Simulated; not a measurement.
Consider the ligand exchange at a Ge–N bond: `[GeH3][NH][GeH3]` + `C=C[SiH2]S` → `C=C[SiH2][S][GeH3]` + `[NH2][GeH3]`.

Calculated with an electronic-structure code (gas phase, PBE0-D4/def2-TZVP geometries, no zero-point term in ΔE). CCSD(T)/CBS adds triple-zeta CCSD(T) − MP2 to the extrapolated MP2 energy (def2 sets, frozen cores). DFT in def2-TZVPP. B3LYP here is the variant with VWN-RPA as its local correlation; programs differ in this. HSE06 is defined as in plane-wave codes. For Ge outer-core shells are correlated without core-valence functions, which leaves a few kJ/mol of doubt a bond. Scalar relativity is left out up to krypton. One conformer a species, not always the lowest.

| level | ΔE (kJ/mol) | difference from CCSD(T)/CBS |
| --- | --- | --- |
| PBE-D4 | -52.7 | -8.0 |
| revPBE-D4 | -53.7 | -9.0 |
| BLYP-D4 | -47.6 | -2.9 |
| r2SCAN-D4 | -49.1 | -4.4 |
| B97M-V | -47.6 | -2.9 |
| PBE0-D4 | -52.2 | -7.5 |
| B3LYP-D4 | -47.2 | -2.5 |
| r2SCANh-D4 | -49.3 | -4.6 |
| r2SCAN0-D4 | -49.5 | -4.8 |
| HSE06-D4 | -52.1 | -7.4 |
| BHLYP-D4 | -46.0 | -1.3 |
| CAM-B3LYP-D4 | -41.6 | 3.1 |
| ωB97M-V | -46.8 | -2.1 |
| PBE-QIDH | -46.4 | -1.7 |
| PBE | -48.0 | -3.3 |
| revPBE | -45.6 | -0.9 |
| BLYP | -38.3 | 6.4 |
| r2SCAN | -47.9 | -3.2 |
| PBE0 | -47.8 | -3.1 |
| B3LYP | -39.4 | 5.3 |
| r2SCAN0 | -47.9 | -3.2 |
| HSE06 | -47.9 | -3.2 |
| BHLYP | -38.6 | 6.1 |
| CAM-B3LYP | -36.8 | 7.9 |
| LC-ωPBE | -42.7 | 2.0 |
| RPA@PBE/def2-TZVPP | -36.7 | 8.0 |
| HF/def2-SVP | -30.2 | 14.5 |
| MP2/def2-SVP | -36.2 | 8.5 |
| CCSD/def2-SVP | -33.1 | 11.6 |
| CCSD(T)/def2-SVP | -34.2 | 10.5 |
| HF/def2-TZVPP | -32.3 | 12.4 |
| MP2/def2-TZVPP | -44.2 | 0.5 |
| SCS-MP2/def2-TZVPP | -39.0 | 5.7 |
| CCSD/def2-TZVPP | -38.6 | 6.1 |
| HF/def2-QZVPP | -31.4 | 13.3 |
| MP2/def2-QZVPP | -46.1 | -1.4 |
| SCS-MP2/def2-QZVPP | -40.9 | 3.8 |
| HF/CBS(def2) | -31.2 | 13.5 |
| MP2/CBS(def2) | -48.1 | -3.4 |
| CCSD/CBS(def2) | -42.5 | 2.2 |
| CCSD(T)/CBS | -44.7 | 0 |

Largest T1 diagnostic among the species: 0.012.

Leaving LDA and LC-ωPBE aside and taking each functional with its dispersion term where it has one, the values, not all of them listed here, spread over 13.3 kJ/mol, from revPBE-D4 to B2PLYP. The D4 term adds −7.8 kJ/mol with B3LYP and −4.4 kJ/mol with PBE0; it sums over pairs of atoms, weighted by their polarisabilities, and B3LYP, whose exchange is more repulsive, gets the larger term. At CCSD(T), def2-SVP lies +10.5 kJ/mol from the extrapolated value and def2-TZVPP +3.8 kJ/mol.

CCSD(T)/CBS has its own doubt, a few kJ/mol and more with outer-core shells, so smaller differences from it don't rank the levels.

Wall times of runs on species here (7 to 13 atoms): BLYP-D4/def2-TZVPP single point (4 runs), 1.1 to 3.2 s each on 2 to 4 threads, plus one NVIDIA H100 GPU for one of the runs; r2SCAN-D4/def2-TZVPP single point (4 runs), 2.7 to 7.5 s each on 2 to 4 threads, plus one NVIDIA H100 GPU for one of the runs; CAM-B3LYP-D4/def2-TZVPP single point (4 runs), 1.6 to 6.5 s each on 2 to 4 threads, plus one NVIDIA H100 GPU for one of the runs; PBE0-D4/def2-TZVP vibrational analysis (4 runs), 38 s to 3.6 min each on 2 to 4 threads, plus one NVIDIA H100 GPU for one of the runs. The processor was Arm Neoverse V1 (where recorded). Some hosts and some GPUs were shared, so the times are rough. The program was a development build.
